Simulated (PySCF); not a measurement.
Two probes of the same atoms: core binding energy and nuclear shielding

Species: C₃H₇FOSi.
SMILES with atom numbers: `[F:1][C@@H:2]1[CH2:3][CH2:4][O:5][SiH2:6]1`

Binding energies: PySCF 2.14.0, delta-SCF UKS SCAN, pcX-2 on the ionised atom, pcseg-1 elsewhere, spin-free X2C. Shieldings: GIAO PBE0/pcSseg-1, non-relativistic, same geometry.

```tsv
atom	isotropic shielding (ppm)
C2	95.7
C3	145.3
C4	116.3
```

**Question.** What are the C 1s binding energies of these atoms?

**Answer.** 
```tsv
atom	environment	C 1s (eV)	isotropic shielding (ppm)
C3	ring CH2 carbon	291.12	145.3
C4	sp3 carbon bound to oxygen	292.34	116.3
C2	sp3 C–F carbon	292.49	95.7
```

**Question.** Among the listed atoms, is the one with the highest binding energy also the least shielded?

**Answer.** Yes: C2 has both (292.49 eV, 95.7 ppm).

By binding energy: C3 < C4 < C2. By shielding: C2 < C4 < C3.

The structure is a single PBE0-D3(BJ)/def2-SVP conformer in the gas phase; no vibrational or solvent corrections.

Of two timed runs behind this (inputs of 13 atoms), the shorter needed 17 s of wall time and the longer 50 s, on one thread of Arm Neoverse V1. For example: PBE0/pcSseg-1 NMR shielding, 17 s. The hosts were shared with other jobs, which can slow a run.
